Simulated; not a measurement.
Valence configurations of Ac I (all share [Rn]). Calculated with a radial shooting solver on a logarithmic mesh with Libxc functionals: scalar-relativistic Kohn-Sham, PBE, spin-polarised, spherical densities, finite nucleus; open shells are filled with parallel spins first (spin-orbit coupling, left out, can overturn this in heavy ions); Fermi nuclear charge, rms radius 5.6697 fm. Energies are relative to 6d1 7s2; eigenvalues in eV for spin up.

valence,E (eV),moment (Bohr magnetons),e(6d),e(7p),e(7s)
6d1 7s2,0.000,1,-2.446,-,-4.108
6d2 7s1,0.899,3,-2.219,-,-4.033
7s2 7p1,1.412,1,-,-2.136,-5.202
6d1 7s1 7p1,2.138,3,-3.513,-2.026,-5.091
6d2 7p1,3.736,3,-3.079,-1.832,-
6d1 7p2,5.217,3,-4.254,-2.550,-

NIST lists [Rn] 6d1 7s2 as the ground configuration; this level of theory agrees among the configurations tried. The energies are those of spherical high-spin densities, not of single terms. No valid solution was reached for [Rn] 5f1 6d1 7s1; [Rn] 5f0.5 6d1 7s1.5; [Rn] 5f1 7s2; [Rn] 5f0.5 6d0.5 7s2.

Time and hardware: 10 timed runs behind this (4 unconverged or failed) lasted 0.42 to 5.1 s of wall time each (median 0.44 s), on one thread (processor not recorded).
